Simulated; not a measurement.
Results of a calculation; reference values are marked as such.
The radon ion Rn2+, 84 electrons, occupied as [Xe] 4f14 5d9.5 6s2 6p4.5 (fractional occupations, a model configuration). Level of theory: scalar-relativistic Kohn-Sham, LDA (Slater exchange, Perdew-Wang correlation), spin-unpolarised, spherical densities, point nucleus (a radial shooting solver on a logarithmic mesh with Libxc functionals).

Local quantities along the radius. ELF = 1/(1 + alpha^2) is the electron localisation function; alpha = (tau - tau_W)/tau_unif compares the Pauli kinetic energy density with that of the uniform gas; 4 pi r^2 rho is in e/bohr. tau is taken from the large components.

r (bohr)     ELF    alpha  4 pi r^2 rho
0.0007879  1.000  0.02020         11.26
0.001068   1.000  0.02225         17.20
0.001436   0.999  0.02525         25.57
0.00193    0.999  0.02985         37.16
0.002595   0.999  0.03719         52.42
0.003517   0.998  0.05002         71.59
0.004729   0.995  0.07281         91.88
0.006358   0.986   0.1180         110.0
0.008548   0.955   0.2169         120.6
0.01158    0.827   0.4575         119.9
0.01558    0.526   0.9488         111.1
0.02094    0.336    1.406         108.4
0.02838    0.462    1.080         126.9
0.03816    0.699   0.6557         156.7
0.0513     0.715   0.6317         163.2
0.06897    0.448    1.111         138.5
0.09347    0.398    1.231         134.4
0.1257     0.679   0.6881         156.5
0.169      0.597   0.8213         129.1
0.2272     0.296    1.544         91.75
0.3079     0.642   0.7466         107.3
0.4139     0.666   0.7074         86.83
0.5565     0.337    1.404         43.46
0.7482     0.534   0.9337         30.92
1.014      0.612   0.7964         20.84
1.363      0.369    1.309         10.22
1.833      0.517   0.9675         5.720
2.484      0.691   0.6680         2.731
3.34       0.441    1.125        0.7094
4.49       0.059    4.010       0.07581
6.037      0.001    31.23      0.002540

On this mesh the ELF has minima near r = 0.021, 0.080, 0.23, 0.56, 1.4 bohr, which separate the shells, and maxima near 0.044 (0.74), 0.15 (0.71), 0.36 (0.72), 0.87 (0.65), 2.5 (0.69).

Self-consistent cycle (total energy in hartree, residual of the potential): 1: -23526.45021, 2e+01; 2: -23539.98250, 8e+00; 3: -23542.61922, 9e-01; 4: -23542.37629, 4e-01; 5: -23542.39288, 4e-02; 6: -23542.39787, 7e-04; 7: -23542.39794, 3e-04; 8: -23542.39795, 3e-04; 9: -23542.39795, 6e-05; 10: -23542.39795, 2e-05; 11: -23542.39795, 2e-06; 12: -23542.39795, 4e-08; 13: -23542.39795, 2e-08.

Cost: the run behind this took 0.22 s (wall time) on one thread of Arm Neoverse N1. The host was shared, so the time is rough.
